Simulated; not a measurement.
Tl4+, 77 electrons, occupied as [Xe] 4f14 5d9 (the NIST ground configuration). Method: scalar-relativistic Kohn-Sham, SCAN, spin-polarised, spherical densities, finite nucleus; open shells are filled with parallel spins first (spin-orbit coupling, left out, can overturn this in heavy ions); meta-GGA in the generalised Kohn-Sham scheme; Fermi nuclear charge, rms radius 5.4759 fm; computed with a radial shooting solver on a logarithmic mesh with Libxc functionals.

X-ray form factor f0, the Fourier transform of the density (f0(0) = 77):

sin(theta)/lambda (1/angstrom),f0 (electrons)
0.05,76.384
0.1,74.618
0.15,71.921
0.2,68.588
0.25,64.927
0.3,61.195
0.4,54.194
0.5,48.260
0.6,43.367
0.8,35.693
1,29.656
1.25,23.758
1.5,19.602
2,15.054

The calculation behind this took 0.28 s (wall time) on one thread (processor not recorded).
